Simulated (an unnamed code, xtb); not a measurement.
# C5H5FO2S: which of two isomers lies lower

Structure a: `O=COC1=CS[C@H](F)C1`, a singlet. Structure b: `O=C1C[C@@H](F)C(=O)[C@H]1S`, a singlet. Both are isolated molecules in the gas phase, relaxed with r2SCAN-D4/def2-SVP; each stands in its lowest conformer found.

a (Å):

```xyz
14

C     3.4817   -1.8518   -0.8085
C     1.8433   -0.1383   -1.1251
C     2.5614    0.8022   -1.7706
C     0.2514    1.6901   -1.0641
C     0.3918    0.1810   -0.9248
F     0.3886    2.2823    0.1726
O     4.3918   -1.2913   -1.3505
O     2.2241   -1.3752   -0.6559
S     1.6087    2.2328   -2.1771
H     3.5213   -2.8567   -0.3398
H     3.6096    0.7480   -2.0552
H    -0.7100    2.0134   -1.4931
H    -0.2156   -0.3334   -1.6929
H     0.0211   -0.1315    0.0645
```

b (Å):

```yaml
atoms:
  - { symbol: C, position_ang: [0.3129, -0.6940, -2.0510] }
  - { symbol: C, position_ang: [1.6265, 0.0877, -2.0920] }
  - { symbol: C, position_ang: [2.1616, 0.0996, -0.6626] }
  - { symbol: C, position_ang: [0.8978, -0.0684, 0.1898] }
  - { symbol: C, position_ang: [-0.0294, -0.9955, -0.5836] }
  - { symbol: F, position_ang: [2.8326, 1.2447, -0.3405] }
  - { symbol: O, position_ang: [-0.3479, -1.0060, -3.0032] }
  - { symbol: O, position_ang: [0.6661, 0.4952, 1.2256] }
  - { symbol: S, position_ang: [-1.7850, -0.8850, -0.1526] }
  - { symbol: H, position_ang: [2.3147, -0.2970, -2.8587] }
  - { symbol: H, position_ang: [1.3662, 1.1255, -2.3714] }
  - { symbol: H, position_ang: [2.8278, -0.7657, -0.4719] }
  - { symbol: H, position_ang: [0.3500, -2.0273, -0.4133] }
  - { symbol: H, position_ang: [-1.5082, -0.2829, 1.0321] }
```

Q: Estimate E(b) − E(a) at the level CCSD(T)/def2-SVP + ΔMP2/def2-TZVPP.

A: Too close to call at this level: CCSD(T)/def2-SVP + ΔMP2/def2-TZVPP gives E(b) − E(a) = −2.46 kJ/mol.

The same difference at several levels:

| level | geometry | E(b) − E(a) (kJ/mol) | departure from the last row (kJ/mol) | job, with rough time for the two |
| --- | --- | --- | --- | --- |
| r2SCAN-D4/def2-SVP | r2SCAN-D4/def2-SVP | −6.42 | −3.96 | optimisation, 2.2 min |
| HF/def2-SVP | r2SCAN-D4/def2-SVP | −23.35 | −20.90 | part of the CCSD(T) run |
| MP2/def2-SVP | r2SCAN-D4/def2-SVP | −18.01 | −15.56 | part of the CCSD(T) run |
| CCSD(T)/def2-SVP | r2SCAN-D4/def2-SVP | −18.44 | −15.98 | single point |
| CCSD(T)/def2-SVP + ΔMP2/def2-TZVPP | r2SCAN-D4/def2-SVP | −2.46 |  | single point, 2.6 min |

As drawn, b has 1 C=O, 3 C–C, 1 S–H in place of 2 C–O, 1 C=C, 1 C–S, 1 C–H.

The largest departure from CCSD(T)/def2-SVP + ΔMP2/def2-TZVPP is that of HF/def2-SVP, 20.90 kJ/mol. Levels run at GFN2-xTB geometries aren't shown. The last row adds to CCSD(T) the change of the MP2 difference between the two basis sets, here +15.98 kJ/mol, a large step that makes the value less sure.

With thermal terms from frequencies at re-optimised GFN2-xTB minima (ideal gas, soft modes damped towards free rotors, one conformer each, 298.15 K, 1 atm): the zero-point term adds −7.41 kJ/mol; ΔH is −8.73 and ΔG −11.14 kJ/mol.

The correlated steps freeze 13 core orbitals. Programs: unnamed code, xtb 6.7.1; the last row on 4 threads of Arm Neoverse V1 on a shared host.

Wall-clock times with 14 atoms in the input: unnamed code (10 runs), 0.26 s to 1.7 min each. They ran on 4 threads of Arm Neoverse V1. The times give a sense of scale. The machines were shared, and the unnamed code was a development build.
